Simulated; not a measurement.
Species: Bk3+. Configuration: [Rn] 5f7 7s1 (not the ground configuration).

Method: Dirac Kohn-Sham, LDA (Slater exchange, Perdew-Wang correlation), spin-unpolarised, spherical densities, finite nucleus; open shells are shared between the two j in proportion to 2j + 1; Fermi nuclear charge, rms radius 5.82 fm (estimated from 0.836 A^(1/3) + 0.57 fm); computed with a radial shooting solver on a logarithmic mesh with Libxc functionals.

Energy parts (hartree):
total: -32181.3801
kinetic: 40563.0566
electron-nucleus: -84027.2837
Hartree: 11794.3117
exchange-correlation: -511.4646

Orbitals (lengths in bohr, moments of r in powers of bohr; r(max) is where P^2 peaks):
1s1/2: occ. 2; eigenvalue (hartree) -4837.710; r(max) 0.007368; <1/r> 134.9; <r^2> 0.0002252; small-component weight 1.44e-01
2s1/2: occ. 2; eigenvalue (hartree) -923.3322; r(max) 0.04475; <1/r> 34.55; <r^2> 0.003285; small-component weight 3.43e-02
2p1/2: occ. 2; eigenvalue (hartree) -893.4909; r(max) 0.03138; <1/r> 34.59; <r^2> 0.002231; small-component weight 3.46e-02
2p3/2: occ. 4; eigenvalue (hartree) -710.0839; r(max) 0.04099; <1/r> 24.23; <r^2> 0.003389; small-component weight 2.86e-02
3s1/2: occ. 2; eigenvalue (hartree) -237.9939; r(max) 0.1267; <1/r> 12.49; <r^2> 0.02130; small-component weight 1.19e-02
3p1/2: occ. 2; eigenvalue (hartree) -224.0616; r(max) 0.1167; <1/r> 12.42; <r^2> 0.01899; small-component weight 1.19e-02
3p3/2: occ. 4; eigenvalue (hartree) -181.2233; r(max) 0.1357; <1/r> 9.673; <r^2> 0.02504; small-component weight 1.01e-02
3d3/2: occ. 4; eigenvalue (hartree) -159.0118; r(max) 0.1038; <1/r> 9.580; <r^2> 0.01865; small-component weight 9.98e-03
3d5/2: occ. 6; eigenvalue (hartree) -150.5866; r(max) 0.1088; <1/r> 9.057; <r^2> 0.02025; small-component weight 9.55e-03
4s1/2: occ. 2; eigenvalue (hartree) -63.42966; r(max) 0.2811; <1/r> 5.366; <r^2> 0.09766; small-component weight 4.40e-03
4p1/2: occ. 2; eigenvalue (hartree) -56.99121; r(max) 0.2762; <1/r> 5.263; <r^2> 0.09658; small-component weight 4.31e-03
4p3/2: occ. 4; eigenvalue (hartree) -45.51521; r(max) 0.3125; <1/r> 4.316; <r^2> 0.1230; small-component weight 3.62e-03
4d3/2: occ. 4; eigenvalue (hartree) -35.24315; r(max) 0.2993; <1/r> 4.143; <r^2> 0.1206; small-component weight 3.41e-03
4d5/2: occ. 6; eigenvalue (hartree) -33.17242; r(max) 0.3095; <1/r> 3.959; <r^2> 0.1287; small-component weight 3.25e-03
4f5/2: occ. 6; eigenvalue (hartree) -19.63018; r(max) 0.2596; <1/r> 3.713; <r^2> 0.1186; small-component weight 2.91e-03
4f7/2: occ. 8; eigenvalue (hartree) -19.06651; r(max) 0.2640; <1/r> 3.644; <r^2> 0.1224; small-component weight 2.84e-03
5s1/2: occ. 2; eigenvalue (hartree) -15.44594; r(max) 0.5751; <1/r> 2.427; <r^2> 0.4044; small-component weight 1.50e-03
5p1/2: occ. 2; eigenvalue (hartree) -12.82671; r(max) 0.5880; <1/r> 2.317; <r^2> 0.4330; small-component weight 1.40e-03
5p3/2: occ. 4; eigenvalue (hartree) -9.91278; r(max) 0.6612; <1/r> 1.958; <r^2> 0.5513; small-component weight 1.15e-03
5d3/2: occ. 4; eigenvalue (hartree) -6.05215; r(max) 0.7040; <1/r> 1.741; <r^2> 0.6738; small-component weight 9.43e-04
5d5/2: occ. 6; eigenvalue (hartree) -5.61553; r(max) 0.7273; <1/r> 1.669; <r^2> 0.7224; small-component weight 8.88e-04
5f5/2: occ. 3; eigenvalue (hartree) -1.43502; r(max) 0.8755; <1/r> 1.189; <r^2> 1.468; small-component weight 4.82e-04
5f7/2: occ. 4; eigenvalue (hartree) -1.37321; r(max) 0.8922; <1/r> 1.159; <r^2> 1.544; small-component weight 4.61e-04
6s1/2: occ. 2; eigenvalue (hartree) -3.22712; r(max) 1.201; <1/r> 1.036; <r^2> 1.887; small-component weight 3.82e-04
6p1/2: occ. 2; eigenvalue (hartree) -2.42374; r(max) 1.295; <1/r> 0.9301; <r^2> 2.294; small-component weight 3.14e-04
6p3/2: occ. 4; eigenvalue (hartree) -1.91437; r(max) 1.487; <1/r> 0.7828; <r^2> 3.060; small-component weight 2.36e-04
7s1/2: occ. 1; eigenvalue (hartree) -0.95124; r(max) 2.730; <1/r> 0.4335; <r^2> 9.608; small-component weight 8.10e-05

The highest occupied level is 7s1/2 at -25.885 eV. Summed over all electrons, <r^2> = 55.93 bohr^2, which gives a Langevin (diamagnetic) susceptibility term of -44.3 x 10^-6 cm^3/mol. The density falls to 0.001 e/bohr^3 at r = 4.02 bohr.

Timing: the run behind this needed 0.27 s on one thread (processor not recorded).
